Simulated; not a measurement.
Harmonic frequencies (cm⁻¹) at PBE0-D4/def2-TZVP from the program: 120, 133, 209, 313, 441, 480, 505, 557, 577, 646, 821, 871, 1000, 1031, 1092, 1190, 1262, 1371, 1541, 1967, 2989, 3025, 3585, 3879.

Each molecule was computed in one conformer, which needn't be the lowest.

Problem. Which molecule is it?
A. `[NH2][SnH]([OH])[CH]=O`
B. `[OH][SnH]1[NH]C[O]1`
C. `CBOC=O`
D. `[CH2]1[SiH2][O][GeH2]1`

Solution. B.

Wall times of runs on species here: PBE0-D4/def2-TZVP vibrational analysis (4 runs), 1.9 to 2.3 min each. They ran on 2 to 4 threads of Arm Neoverse V2 or Intel Xeon Platinum 8488C. Shared hosts; development build.
